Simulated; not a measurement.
The input:
Input:
```yaml
crystal:
  periodic: [false, false, false]
  atoms:
    - {symbol: O, position_ang: [-0.00167239, -0.00130373, 0.07756824]}
    - {symbol: H, position_ang: [-0.56475946, -0.74616725, -0.23172079]}
    - {symbol: H, position_ang: [-0.36026076, 0.87153693, -0.20012221]}
    - {symbol: H, position_ang: [0.93839937, -0.11493987, -0.18870292]}
basis:
  gaussian:
    orbitals: pc-2.json
hamiltonian:
  xc: cam_b3lyp
total_charge: 1
```
The basis file holds pc-2 in the JSON format of the Basis Set Exchange.

**Question.** What is the computed total energy (CAM-B3LYP/pc-2)?

**Answer.** -76.7130 Eh

**Question.** Give the number of basis functions at the level CAM-B3LYP/pc-2.

**Answer.** 72
